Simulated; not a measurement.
`[F][Ge]([Br])([Br])[Br]` + `O=C[SiH2]F` → `[F][Ge]([F])([Br])[Br]` + `O=C[SiH2]Br`  (redistribution)

Isolated molecules relaxed with PBE0-D4/def2-TZVP; ΔE leaves out vibrations. CCSD(T)/CBS adds triple-zeta CCSD(T) − MP2 to the extrapolated MP2 energy (def2 sets, frozen cores). DFT in def2-TZVPP. HSE06 is defined as in plane-wave codes. For Br, Ge outer-core shells are correlated without core-valence functions, which leaves a few kJ/mol of doubt a bond. Scalar relativity is left out up to krypton. One conformer a species, not always the lowest.

`[F][Ge]([Br])([Br])[Br]`:

```xyz
5

F     0.624    0.162   -1.655
Ge    0.021    0.005   -0.055
Br   -0.830    2.020    0.541
Br    1.766   -0.589    1.264
Br   -1.580   -1.599   -0.096
```

`O=C[SiH2]F`:

Z-matrix (Å, degrees):
```
Si
C 1 1.917
F 1 1.600 2 109.7
H 1 1.480 2 108.6 3 -119.1
H 1 1.480 2 108.7 3 119.2
O 2 1.206 1 117.9 3 -180.0
H 2 1.115 1 122.0 3 -0.0
```

`[F][Ge]([F])([Br])[Br]`:

Cartesian coordinates in Å:
```
F 0.889 0.543 1.412
Ge -0.021 0.046 0.054
F -1.532 0.829 0.210
Br -0.331 -2.184 0.147
Br 0.995 0.765 -1.823
```

`O=C[SiH2]Br`:

```xyz
7

O    -0.543   -1.917    0.651
C     0.044   -0.876    0.791
Si   -0.118    0.470   -0.578
Br    1.113    2.228   -0.020
H     0.670   -0.693    1.694
H    -1.538    0.877   -0.681
H     0.372   -0.089   -1.858
```

```json
{"level": "B97M-V", "ΔE (kJ/mol)": "48.4"}
{"level": "PBE-QIDH", "ΔE (kJ/mol)": "50.5"}
{"level": "HSE06", "ΔE (kJ/mol)": "48.2"}
{"level": "LC-ωPBE", "ΔE (kJ/mol)": "45.6"}
```

What does CCSD(T)/CBS give? (Best estimate.)

The program gave: +52.8 kJ/mol. The listed levels differ from it by -4.4, -2.3, -4.6, -7.2 kJ/mol.

Largest T1 diagnostic among the species: 0.014.

Leaving LDA and LC-ωPBE aside and taking each functional with its dispersion term where it has one, the values, not all of them listed here, spread over 12.6 kJ/mol, from revPBE-D4 to BHLYP-D4. From BLYP to BHLYP (50 % exact exchange), in def2-TZVPP and without D4, ΔE moves by +3.5 kJ/mol.

CCSD(T)/CBS has its own doubt, a few kJ/mol and more with outer-core shells, so smaller differences from it don't rank the levels.

Wall-clock times of runs on species here (5 to 7 atoms): revPBE-D4/def2-TZVPP single point (4 runs), 1.3 to 2.3 s each; LC-wPBE/def2-TZVPP single point (3 runs), 1.8 to 3.5 s each; PBE0-D4/def2-TZVPP single point (4 runs), 1.8 to 6 s each; B97M-V/def2-TZVPP single point (4 runs), 6 to 10 s each; PBE0-D4/def2-TZVP relaxation (4 runs), 19 to 38 s each; CCSD(T)/def2-TZVPP single point (4 runs), 33 s to 5.9 min each. They ran on 2 to 4 threads of various AMD EPYC and Arm Neoverse processors. The hosts were shared, so the times are rough. The program was a development build.
